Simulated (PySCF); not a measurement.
All of these have the formula CH11FSi4. The calculation used PySCF 2.14.0, density-fitted response routines, TDDFT CAM-B3LYP/def2-SVPD, vertical, gas phase, core orbitals frozen in the response. Geometries: GFN2-xTB; one conformer of each isolated species. Triplets are in the Tamm–Dancoff approximation.

A. `F[SiH2]C[SiH]([SiH3])[SiH3]`
B. `FC[SiH2][SiH2][SiH2][SiH3]`
C. `C[Si@H](F)[SiH]([SiH3])[SiH3]`
D. `F[SiH2][SiH2]C[SiH2][SiH3]`

Lowest singlet levels (six at most, fewer where fewer were computed) with oscillator strengths:

1. 201 nm (f 0.063); 189 nm (f 0.019); 188 nm (f 0.075); 178 nm (f 0.045); 174 nm (f 0.043); 170 nm (f 0.140); T1 5.46 eV
2. 194 nm (f 0.020); 179 nm (f 0.016); 173 nm (f 0.005); 173 nm (f 0.025); 171 nm (f 0.075); 166 nm (f 0.002); T1 5.67 eV
3. 183 nm (f 0.100); 180 nm (f 0.103); 174 nm (f 0.039); 173 nm (f 0.078); 167 nm (f 0.209); 166 nm (f 0.024); T1 5.93 eV
4. 184 nm (f 0.127); 176 nm (f 0.103); 173 nm (f 0.006); 167 nm (f 0.025); 165 nm (f 0.015); 162 nm (f 0.030); T1 5.84 eV

Question: Match each spectrum to its molecule.

Answer: 1 = C, 2 = D, 3 = B, 4 = A.
- A: S1 at 6.75 eV, HOMO→LUMO (79%), HOMO→LUMO+1 (9%); Löwdin shares by element: HOMO silicon 73% or more, carbon 5% (atoms not listed hold the other 22%); LUMO silicon 62% or more, hydrogen 9% or more (atoms not listed hold the other 29%); HOMO -9.46 and LUMO 0.43 eV.
- B: S1 at 6.78 eV, HOMO→LUMO+1 (50%), HOMO→LUMO (22%), HOMO→LUMO+2 (11%); Löwdin shares by element: HOMO silicon 78% (atoms not listed hold the other 22%); LUMO silicon 57% or more, hydrogen 10% or more (atoms not listed hold the other 33%); HOMO -9.42 and LUMO 0.43 eV.
- C: S1 at 6.18 eV, HOMO→LUMO (87%); Löwdin shares by element: HOMO silicon 62% or more, carbon 9% (atoms not listed hold the other 29%); LUMO silicon 64% or more, hydrogen 6% or more (atoms not listed hold the other 30%); HOMO -9.38 and LUMO 0.12 eV.
- D: S1 at 6.41 eV, HOMO→LUMO (48%), HOMO-1→LUMO (40%); Löwdin shares by element: HOMO silicon 60% (atoms not listed hold the other 40%); LUMO silicon 47% or more, carbon 7%, hydrogen 7% or more (atoms not listed hold the other 38%); HOMO -9.74 and LUMO 0.06 eV.
A and B have S1 within 0.04 eV of each other; their strongest listed levels stand at 6.75 eV (f 0.127) and 7.41 eV (f 0.209).

Time and hardware: 4 timed runs behind this (TDDFT CAM-B3LYP/def2-SVPD; inputs of 17 atoms) took 74 s to 1.9 min of wall time each, on one thread of Arm Neoverse N1 or Arm Neoverse V1. The hosts were shared with other jobs, which can slow a run.
